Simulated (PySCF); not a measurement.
# Telling isomers of C₇H₁₀OSi apart by NMR

Computational details: structure optimised with GFN2-xTB, σ from GIAO-PBE0/pcSseg-1, in PySCF 2.14.0 with density-fitted response routines (one computed conformer, no solvent, one averaged value for each set of equivalent atoms, non-relativistic Hamiltonian).

Scale: 1H and 13C against TMS (reference shieldings calculated alike). Where no couplings were computed, multiplicities follow the n + 1 count of equivalent neighbours, and m marks all less simple cases (inequivalent or close neighbours, rings, F or P nearby). Shifts are as computed. Against solution values, carbons near 30 ppm lie about +3 ppm off and those near 130 ppm about +5 ppm. Of 1211 compounds with measured shifts, 218 miss one by over three times the rms of a fit or turn the order of signals round; such compounds aren't used in these exercises. OH and NH positions are gas-phase values without hydrogen bonding to other molecules.

(1) Tabulate the signals of `C=CCC1=CC(=O)[SiH2]C1`, `C=C(C)c1coc([SiH3])c1`, `C#CC(=O)/C=C/[SiH](C)C`, `C#C[C@@H]1[C@H](C=C)C[Si@@H]1O` and their relative energies.

(2) What is the quickest way to tell C=CCC1=CC(=O)[SiH2]C1 from C=C(C)c1coc([SiH3])c1?

(3) What is the quickest way to tell C=CCC1=CC(=O)[SiH2]C1 from C#C[C@@H]1[C@H](C=C)C[Si@@H]1O?

(4) What is the quickest way to tell C#CC(=O)/C=C/[SiH](C)C from C#C[C@@H]1[C@H](C=C)C[Si@@H]1O?

Answers

(1) 
| SMILES | carbon types | δC | δH | E rel. (kcal/mol) |
| --- | --- | --- | --- | --- |
| C=CCC1=CC(=O)[SiH2]C1 | 2×C 2×CH 3×CH2 | 235.7, 184.3, 147.8, 145.3, 125.9, 50.0, 15.3 | 6.43 (s, 1H), 5.95 (m, 1H), 5.65 (m, 1H), 5.54 (m, 1H), 4.08 (m, 2H), 3.30 (d, 2H), 1.85 (m, 2H) | 1.3 |
| C=C(C)c1coc([SiH3])c1 | 3×C 2×CH 1×CH2 1×CH3 | 154.3, 150.9, 141.9, 134.4, 128.0, 116.3, 23.7 | 7.76 (m, 1H), 7.36 (m, 1H), 5.67 (br s, 1H), 5.32 (br s, 1H), 4.45 (s, 3H), 2.13 (s, 3H) | 0.0 |
| C#CC(=O)/C=C/[SiH](C)C | 2×C 3×CH 2×CH3 | 176.9, 158.1, 149.8, 88.4, 87.3, -2.6 | 7.88 (m, 1H), 7.05 (d, 1H), 4.61 (m, 1H), 2.75 (s, 1H), 0.25 (d, 6H) | 23.4 |
| C#C[C@@H]1[C@H](C=C)C[Si@@H]1O | 1×C 4×CH 2×CH2 | 152.3, 119.2, 86.2, 80.4, 36.5, 33.5, 32.4 | 6.50 (m, 1H), 5.24 (m, 1H), 5.22 (m, 1H), 5.08 (m, 1H), 2.90 (m, 1H), 2.90 (br s, 1H), 2.40 (m, 1H), 1.89 (m, 1H), 1.81 (d, 1H), 1.59 (m, 1H) | 15.8 |

Energies are electronic energies at PBE0/pcSseg-1 on these geometries, without zero-point or thermal terms, each for the one conformer computed, which needn't be the lowest.

(2) Both give the same number of carbon signals, but DEPT or the intensities differ. The first has a carbonyl carbon (C) at 235.7 ppm, the second an allylic methyl carbon (CH3) at 23.7 ppm. Their most deshielded carbons lie at 235.7 and 154.3 ppm. In the proton spectra the most deshielded non-exchanging signals are 6.43 (s, 1H) and 7.76 (m, 1H).

(3) Both give the same number of carbon signals, but DEPT or the intensities differ. The first has a carbonyl carbon (C) at 235.7 ppm, the second an alkyne carbon (C) at 86.2 ppm. Their most deshielded carbons lie at 235.7 and 152.3 ppm.

(4) Count the carbon signals: 6 against 7. The first has a carbonyl carbon of an ynone (C) at 176.9 ppm, the second a terminal =CH2 carbon at 119.2 ppm. Their most deshielded carbons lie at 176.9 and 152.3 ppm. In the proton spectra the most deshielded non-exchanging signals are 7.88 (m, 1H) and 6.50 (m, 1H).

Time and hardware: 4 timed runs behind this (PBE0/pcSseg-1 NMR shielding; inputs of 19 atoms) took 35 s to 2.4 min of wall time each, on one thread of various Arm Neoverse and Intel Xeon processors. The hosts were shared with other jobs, which can slow a run.
